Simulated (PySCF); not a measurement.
## Vertical excitation energies

Compound: C10H9F3.
Numbering: `[CH:1]#[C:2][C@@:3]12[CH2:4][CH2:5][C@@H:6]([CH:7]=[C:8]1[C:9]([F:10])([F:11])[F:12])[CH2:13]2` (hydrogens: H14 on C1; H15, H16 on C4; H17, H18 on C5; H19 on C6; H20 on C7; H21, H22 on C13)

Geometry (PBE0-D3(BJ)/def2-SVP, Å), atoms numbered from 1 in this order:
```xyz
22
C10H9F3 angstrom
C      1.305    2.962   -0.452
C      0.732    1.911   -0.267
C      0.026    0.660   -0.068
C     -0.671    0.085   -1.349
C     -1.681   -0.931   -0.773
C     -1.448   -0.831    0.763
C     -0.069   -1.396    0.995
C      0.812   -0.513    0.508
C      2.278   -0.715    0.339
F      2.661   -1.916    0.782
F      2.992    0.200    1.000
F      2.629   -0.630   -0.952
C     -1.168    0.668    0.914
H      1.825    3.888   -0.609
H     -1.171    0.904   -1.887
H      0.072   -0.357   -2.026
H     -2.717   -0.649   -1.016
H     -1.522   -1.953   -1.145
H     -2.253   -1.256    1.375
H      0.160   -2.395    1.368
H     -1.990    1.314    0.568
H     -0.864    0.957    1.930
```

Computed with PySCF 2.14.0, density-fitted response routines, TDDFT CAM-B3LYP/def2-SVPD, vertical, gas phase, core orbitals frozen in the response.

**Question.** List the vertical singlet excitations with oscillator strengths and describe the spectrum.

**Answer.** 

```json
{"state": "S1", "E (eV)": "6.41", "ν̃ (cm⁻¹)": "51660", "f": "0.032", "|μ| (D)": "1.15", "main configurations (H = HOMO, L = LUMO)": "H→L (34%), H→L+5 (20%), H-2→L+5 (14%)"}
{"state": "S2", "E (eV)": "6.49", "ν̃ (cm⁻¹)": "52370", "f": "0.074", "|μ| (D)": "1.73", "main configurations (H = HOMO, L = LUMO)": "H→L (44%), H-1→L+4 (9%)"}
{"state": "S3", "E (eV)": "6.69", "ν̃ (cm⁻¹)": "54000", "f": "0.0049", "|μ| (D)": "0.44", "main configurations (H = HOMO, L = LUMO)": "H-1→L+5 (21%), H-1→L+6 (14%), H-1→L (14%)"}
{"state": "S4", "E (eV)": "6.73", "ν̃ (cm⁻¹)": "54290", "f": "0.030", "|μ| (D)": "1.08", "main configurations (H = HOMO, L = LUMO)": "H→L+5 (18%), H-2→L+5 (13%), H-2→L (10%)"}
{"state": "S5", "E (eV)": "6.89", "ν̃ (cm⁻¹)": "55600", "f": "0.0039", "|μ| (D)": "0.38", "main configurations (H = HOMO, L = LUMO)": "H-1→L (57%), H-1→L+5 (8%)"}
{"state": "S6", "E (eV)": "7.11", "ν̃ (cm⁻¹)": "57310", "f": "0.046", "|μ| (D)": "1.31", "main configurations (H = HOMO, L = LUMO)": "H-2→L (70%), H-1→L (10%)"}
{"state": "S7", "E (eV)": "7.51", "ν̃ (cm⁻¹)": "60540", "f": "0.057", "|μ| (D)": "1.41", "main configurations (H = HOMO, L = LUMO)": "H→L+1 (81%)"}
{"state": "S8", "E (eV)": "7.76", "ν̃ (cm⁻¹)": "62570", "f": "0.015", "|μ| (D)": "0.71", "main configurations (H = HOMO, L = LUMO)": "H-2→L+1 (32%), H→L+2 (28%), H-1→L+1 (16%)"}
{"state": "S9", "E (eV)": "7.81", "ν̃ (cm⁻¹)": "62970", "f": "0.028", "|μ| (D)": "0.97", "main configurations (H = HOMO, L = LUMO)": "H-1→L+1 (30%), H-1→L+2 (23%), H-2→L+1 (14%)"}
{"state": "S10", "E (eV)": "7.87", "ν̃ (cm⁻¹)": "63510", "f": "0.041", "|μ| (D)": "1.17", "main configurations (H = HOMO, L = LUMO)": "H-3→L (61%)"}
```

Triplets, Tamm–Dancoff:

```csv
state,E (eV),λ (nm),"main configurations (H = HOMO, L = LUMO)"
T1,4.03,308.0,"H→L (53%), H-2→L (38%)"
T2,5.30,234.1,"H-1→L+5 (33%), H→L+3 (8%), H→L+6 (8%)"
T3,5.80,213.8,H-1→L+5 (38%)
T4,5.80,213.6,"H→L+5 (20%), H-2→L+5 (16%), H-1→L+3 (14%)"
```

The lowest singlet comes at 194 nm (618 kJ/mol) in the vacuum ultraviolet; it is of moderate strength; its leading configuration is HOMO→LUMO (34%). The most intense listed level is S2 at 6.49 eV (191 nm, f = 0.074), 0.09 eV above S1. Löwdin shares by element: HOMO carbon 66% or more (atoms not listed hold the other 34%); LUMO carbon 64% or more, hydrogen 7% or more (atoms not listed hold the other 30%). The oscillator strengths of these states sum to 0.331; summed over the whole spectrum of an exact calculation they would give the number of electrons, 96 (Thomas–Reiche–Kuhn). Of the 10 states listed, 8 reach f = 0.01 and none stays under 0.0005. Weighted by f, the mean energy of these states is 7.11 eV. The window holds the lowest 10 singlets.

Time: 63 s wall, 2.4 min CPU; peak memory 2.2 GiB. Hardware: 2 threads of an AMD EPYC 9R45, on a shared host.
